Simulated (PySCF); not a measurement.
O2Ti, triplet, at a GFN2-xTB geometry (such geometries of metal compounds can be far from the true shape) (the multiplicity is a formal guess).

The PySCF input:
```python
from pyscf import gto, scf, dft

mol = gto.Mole()
mol.atom = '''
    Ti    0.08713546    0.01667738    0.10503988
    O     1.09419603    0.19006438   -1.18532302
    O    -1.33381854   -0.23592717    0.89646335
'''
mol.basis = 'def2-tzvpp'
mol.spin = 2
mol.verbose = 4
mol.build()

mf = dft.UKS(mol)
mf.xc = 'blyp'
mf = mf.density_fit(auxbasis='def2-universal-jkfit')
mf.kernel()
mf.analyze()
```

**Question.** What does this run give for the total energy, nuclear repulsion energy, number of basis functions, <S^2>?

**Answer.** 
The total energy comes out as -999.9715 Eh, the nuclear repulsion energy is 123.6629 Eh and the number of basis functions comes out as 126. The <S^2> comes out as 2.004.

These values belong to the state on which the SCF converged, which isn't shown to be the lowest.

**Question.** Roughly what does it cost on one core?

**Answer.** very roughly 15 core-seconds.
